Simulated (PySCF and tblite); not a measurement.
Results of a calculation; reference values are marked as such.
Dynamics report: rearrangement

System: GaMe2(k2-BH4), with the starting minimum (Å):

```
 1 Ga    0.159   -0.135    0.112
 2 C    -0.334   -0.603    1.946
 3 H    -0.377   -1.696    2.068
 4 H    -1.313   -0.180    2.211
 5 H     0.417   -0.222    2.656
 6 C     1.735   -0.585   -0.958
 7 H     1.673   -0.134   -1.958
 8 H     1.826   -1.676   -1.069
 9 H     2.652   -0.225   -0.465
10 B    -1.326    1.124   -0.941
11 H    -2.341    1.461   -0.373
12 H    -1.119    1.471   -2.081
13 H    -1.309   -0.165   -0.936
14 H    -0.342    1.563   -0.234
```

Motion: exchange of bridging H13 and terminal H11. Geometries: PBE0-D3(BJ)/def2-SVP; energies: B3LYP/pcSseg-1 + D3(BJ); zero-point and thermal terms from GFN2-xTB harmonic modes (soft modes blended into free rotors). Rate constants are transition-state-theory values, counting equivalent paths, without tunnelling. Shieldings: GIAO at the same DFT level; methyl-like tops are averaged, other torsions stay as in the two minima; line shapes leave out couplings. Programs: tblite and PySCF.

```tsv
point	symmetry	E(GFN2) kcal/mol	E(DFT) kcal/mol	ZPE change kcal/mol	lowest mode cm⁻¹	dipole D
start	C2v	0.0	0.0	0.00	60	2.60
saddle	Cs	3.1	8.9	-0.16	180i	2.35
end	C2v	0.0	0.0	0.01	61	2.60
```

- Electronic barrier: 8.9 kcal/mol
- Barrier with zero-point energy: 8.8 kcal/mol
- ΔH‡ (298 K): 8.4 kcal/mol
- ΔS‡ (298 K, symmetry apart): 0.2 cal/(mol K)
- Paths: 4 equivalent paths
- End point: the same structure with atoms interchanged, or its mirror image
- Mean lifetime of the start against this motion at 298 K: 58 ns
- Cost: 5.5 min on 1 thread of Arm Neoverse V1 (shared host) (rough), peak memory 0.71 GiB, launched as `OMP_NUM_THREADS=1 python ens_run.py task.json out`

```tsv
T/K	ΔG‡ kcal/mol	k s⁻¹
150	8.6	4.4
200	8.5	8970
250	8.4	8.8×10⁵
298	8.4	1.7×10⁷
350	8.4	1.7×10⁸
400	8.4	8.9×10⁸
500	8.4	9.1×10⁹
```

ΔG and ΔG‡ leave out symmetry numbers and mirror images; rates count paths: 4 out.

Sites that the motion interchanges:

```json
{"nucleus": "¹H", "site": "H11, H12", "ppm": "2.57", "scale": "δ against TMS"}
{"nucleus": "¹H", "site": "H13, H14", "ppm": "0.16", "scale": "δ against TMS"}
```

```tsv
nucleus	sites	¹H MHz	spread Hz	coalescence K	k there s⁻¹
¹H	H11, H12 / H13, H14	200	482	188	2160
¹H	H11, H12 / H13, H14	250	603	190	2690
¹H	H11, H12 / H13, H14	270	651	191	2900
```

Spin–orbit effects of heavy atoms on shieldings are missing.
